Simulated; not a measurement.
Harmonic frequencies (cm⁻¹) at PBE0-D4/def2-TZVP from the program: 52, 107, 153, 265, 319, 380, 550, 577, 726, 806, 870, 914, 934, 936, 964, 1210, 1394, 1421, 1770, 2204, 2205, 2236, 2914, 3633.

Each molecule was computed in one conformer, which needn't be the lowest.

Question: Which molecule is it?
A. `O=CBO[SiH3]`
B. `N/C=C/CBr`
C. `O=CB(O)[SiH3]`
D. `C[CH]1[O][AlH]1`

Answer: C.

Wall-clock times of runs on species here: PBE0-D4/def2-TZVP vibrational analysis (4 runs), 1.8 to 3 min each. They ran on 2 to 4 threads of Arm Neoverse V2 or Intel Xeon Platinum 8488C (where recorded). Some shared hosts; development build.
